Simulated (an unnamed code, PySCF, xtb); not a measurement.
Reaction R1 + R2 → P1 + P2, each structure at its B3LYP-D3(BJ)/def2-SVP stationary point, reached from a drawn start (curvature not checked).
R1, FH9O3Si4 (SMILES F[Si](O[SiH3])(O[SiH3])O[SiH3]) (charge 0, multiplicity 1, Z-matrix in Å and degrees):
```
Si
F 1 1.6101
O 1 1.6321 2 108.53
O 1 1.6322 2 108.50 3 -120.03
O 1 1.6323 2 108.51 4 -120.00
Si 3 1.6713 1 140.76 2 -105.14
Si 5 1.6714 1 140.59 2 -105.89
Si 4 1.6714 1 140.59 2 -105.07
H 8 1.4856 4 107.53 1 178.53
H 7 1.4857 5 107.52 1 178.91
H 6 1.4858 3 107.52 1 178.26
H 8 1.4889 9 109.99 4 120.07
H 7 1.4891 10 110.02 5 120.09
H 6 1.4891 11 110.01 3 120.06
H 8 1.4898 9 109.78 12 120.47
H 6 1.4899 11 109.80 14 120.51
H 7 1.4899 10 109.75 13 120.49
```
P1: H10O4Si4 (SMILES O[Si](O[SiH3])(O[SiH3])O[SiH3]), charge 0, multiplicity 1.
P2: HF (SMILES F), charge 0, multiplicity 1.
R2, H2O (SMILES O) (charge 0, multiplicity 1):
```json
[
 {"atom": "O", "x (Å)": "0.0000", "y (Å)": "0.0000", "z (Å)": "0.4007"},
 {"atom": "H", "x (Å)": "0.0000", "y (Å)": "0.7570", "z (Å)": "-0.2004"},
 {"atom": "H", "x (Å)": "0.0000", "y (Å)": "-0.7570", "z (Å)": "-0.2004"}
]
```

P less R. No zero-point or thermal terms. One arrangement of each flexible species, with no search for the lowest.

Frozen-core correlation throughout.

The values were computed with the unnamed code (Gaussian orbitals); PySCF for the D3/D4 terms; xtb for the GFN methods. Each number belongs to the level named beside it.

| level | reaction energy (meV) |
|---|---|
| GFN1-xTB | 546.0 |
| PBE/def2-TZVPP | 446.3 |
| BLYP/def2-TZVPP | 511.7 |
| BLYP-D4/def2-TZVPP | 446.1 |
| B3LYP-D3(BJ)/def2-TZVPP | 437.4 |
| PBE0-D3(BJ)/def2-TZVPP | 404.5 |
| MP2/cc-pV(D+d)Z | 358.4 |
| MP2/cc-pV(T+d)Z | 388.7 |
| MP2/cc-pV(Q+d)Z | … |

**Question.** Complete the blanks.

**Answer.** 
- MP2/cc-pV(Q+d)Z, reaction energy (meV): 414.1

The unnamed code is a quantum-chemistry and plane-wave program.
